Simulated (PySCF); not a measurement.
# Two-component Hartree-Fock for Bh⁷⁹⁺ (bohrium, charge +79)

Start: [Ar] 3d10. Calculated with PySCF 2.14 in an uncontracted even-tempered set (15 s from 32 bohr⁻², ratio 2.8; 13 p from 42 bohr⁻², ratio 2.8; 8 d from 42 bohr⁻², ratio 2.8; 3 f from 150 bohr⁻², ratio 3): generalised Hartree-Fock with the X2C-1e Hamiltonian and a Gaussian nucleus; one run each with spin-orbit coupling (SO) switched off, then screened by Boettger's factors.

```json
{"spinor shell": "1s1/2", "electrons": "2", "ε, spin-free (eV)": "-176076.7", "ε, screened SO (eV)": "-175870.8", "weight of nominal j (screened SO)": "1.000", "rms radius, screened SO (bohr)": "0.0118"}
{"spinor shell": "2s1/2", "electrons": "2", "ε, spin-free (eV)": "-39853.4", "ε, screened SO (eV)": "-39791.5", "weight of nominal j (screened SO)": "1.000", "rms radius, screened SO (bohr)": "0.0482"}
{"spinor shell": "2p1/2", "electrons": "2", "ε, spin-free (eV)": "-32341.4", "ε, screened SO (eV)": "-38789.5", "weight of nominal j (screened SO)": "1.000", "rms radius, screened SO (bohr)": "0.0396"}
{"spinor shell": "2p3/2", "electrons": "4", "ε, spin-free (eV)": "-32341.4", "ε, screened SO (eV)": "-30374.8", "weight of nominal j (screened SO)": "1.000", "rms radius, screened SO (bohr)": "0.0513"}
{"spinor shell": "3s1/2", "electrons": "2", "ε, spin-free (eV)": "-14556.4", "ε, screened SO (eV)": "-14539.6", "weight of nominal j (screened SO)": "1.000", "rms radius, screened SO (bohr)": "0.122"}
{"spinor shell": "3p1/2", "electrons": "2", "ε, spin-free (eV)": "-12475.3", "ε, screened SO (eV)": "-14094.8", "weight of nominal j (screened SO)": "1.000", "rms radius, screened SO (bohr)": "0.115"}
{"spinor shell": "3p3/2", "electrons": "4", "ε, spin-free (eV)": "-12475.3", "ε, screened SO (eV)": "-11960.1", "weight of nominal j (screened SO)": "1.000", "rms radius, screened SO (bohr)": "0.137"}
{"spinor shell": "3d3/2", "electrons": "4", "ε, spin-free (eV)": "-11101.6", "ε, screened SO (eV)": "-11337.4", "weight of nominal j (screened SO)": "1.000", "rms radius, screened SO (bohr)": "0.116"}
{"spinor shell": "3d5/2", "electrons": "6", "ε, spin-free (eV)": "-11101.6", "ε, screened SO (eV)": "-10943.8", "weight of nominal j (screened SO)": "1.000", "rms radius, screened SO (bohr)": "0.121"}
```

```
   quantity     spin-free   screened SO
E (hartree)  -35035.01983  -35278.50339
        M_J             0             0
       ⟨J²⟩         0.000         0.000
       ⟨L²⟩         0.000         0.366
       ⟨S²⟩         0.000         0.366
```

Breit and QED terms are absent; they matter most for the inner s and p1/2 levels.

Densities and radii are taken from the X2C orbitals without a picture-change correction, which distorts them close to the nucleus.

Without spin-orbit coupling the j labels of p, d and f shells carry no meaning; the spin-free column gives the mean over the occupied spinors of each nl shell.
